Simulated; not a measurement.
Born–Oppenheimer molecular dynamics of CH₉BN₂O (14 atoms, charge 0, multiplicity 1). It starts at the highest image of a converged band. Of that band: The profile has 2 maxima (images 5, 7) with wells between them (image 6): this band takes more than one step, which may be the mechanism or a detour left from its start path. Neighbouring images differ by up to 2.6 eV, so the band resolves the path poorly. A vibrational analysis at the climbing image gives one clearly imaginary mode, 1257i cm⁻¹: a first-order saddle point.

Method: RKS revPBE-D4/6-31G*.

```json
{
  "ensemble": "NVE (velocity Verlet)",
  "time step": "0.5 fs",
  "steps asked": "200",
  "starting velocities drawn for": "100 K",
  "seed": "2247"
}
```

First frame:

```xyz
14
Properties=species:S:1:pos:R:3
B 0.031 -0.694 -0.030
C -0.311 0.220 1.811
H -1.195 0.029 2.454
H 0.548 0.451 2.471
H -0.531 1.148 1.254
N 1.215 -0.154 -0.684
H 1.078 0.770 -1.097
H 2.086 -0.154 -0.152
O -1.192 -0.574 -0.728
H -1.935 -0.610 -0.100
N 0.303 -2.104 0.703
H -0.390 -2.828 0.488
H 1.254 -2.481 0.627
H 0.029 -1.231 1.536
```

Problem. What does the run give?

Solution. All steps were run.

```json
{
 "steps done": "200",
 "time covered": "100 fs",
 "mean temperature over the second half": "828 K",
 "spread of the potential energy over the second half": "11.9 meV per atom",
 "mean potential energy of the second half above the start": "-80.6 meV per atom"
}
```

The conserved energy stayed within 0.12 meV per atom of its start (net change 0.01 meV per atom), so the integration is sound. The kinetic energy rose, since the run started high on the potential surface and went downhill. It ends in pieces (CH6BNO + H3N), so much of that is their flight and rotation, not heat. A run of 0.1 ps of so small a system gives no equilibrium averages. The orbitals stay closed-shell, which can raise the energy where a bond breaks towards radicals; this wasn't checked here.

Problem. What happens to the structure?

Solution. Between its relaxed ends the band would form B1–N11, C2–H14 and break B1–C2, N11–H14. These pairs go: B1–N11 1.61 → 3.67 Å, C2–H14 1.52 → 5.43 Å, B1–C2 2.08 → 1.74 Å, N11–H14 1.24 → 1.02 Å. In the last frame they stand as before the step (other bonds may differ from the relaxed reactants and products). It ends as CH6BNO + H3N. Pairs count as bonded within 1.25 times the sum of covalent radii (0.12 Å more for H–H). Another seed would give other details.

Problem. How do temperature and energy run in time?

Solution. 
| time (fs) | T (K) | potential energy less start (eV) | conserved less start (meV/atom) |
| --- | --- | --- | --- |
| 0 | 100 | 0.000 | 0.00 |
| 3 | 58 | 0.066 | 0.07 |
| 6 | 44 | 0.087 | 0.04 |
| 9 | 47 | 0.082 | 0.03 |
| 12 | 53 | 0.074 | 0.08 |
| 15 | 111 | -0.017 | 0.02 |
| 18 | 170 | -0.107 | 0.06 |
| 21 | 308 | -0.322 | 0.08 |
| 24 | 547 | -0.693 | 0.00 |
| 27 | 761 | -1.025 | 0.04 |
| 30 | 948 | -1.316 | -0.04 |
| 33 | 875 | -1.202 | -0.03 |
| 36 | 601 | -0.776 | 0.08 |
| 39 | 581 | -0.746 | 0.03 |
| 42 | 755 | -1.016 | -0.01 |
| 45 | 783 | -1.060 | -0.04 |
| 48 | 660 | -0.868 | 0.04 |
| 51 | 700 | -0.930 | 0.07 |
| 54 | 904 | -1.249 | -0.07 |
| 57 | 882 | -1.213 | -0.01 |
| 60 | 718 | -0.959 | 0.05 |
| 63 | 717 | -0.957 | 0.04 |
| 66 | 865 | -1.187 | 0.02 |
| 69 | 936 | -1.297 | -0.04 |
| 72 | 806 | -1.095 | 0.01 |
| 75 | 622 | -0.809 | 0.06 |
| 78 | 641 | -0.838 | 0.05 |
| 81 | 854 | -1.170 | 0.01 |
| 84 | 1013 | -1.417 | -0.06 |
| 87 | 912 | -1.259 | 0.03 |
| 90 | 820 | -1.116 | 0.04 |
| 93 | 865 | -1.186 | 0.01 |
| 96 | 916 | -1.266 | 0.01 |
| 99 | 893 | -1.231 | 0.00 |

Time of the run: 7.4 min on 2 threads of Intel(R) Xeon(R) Platinum 8488C (Sapphire Rapids), on a shared host, peak memory 0.16 GiB.
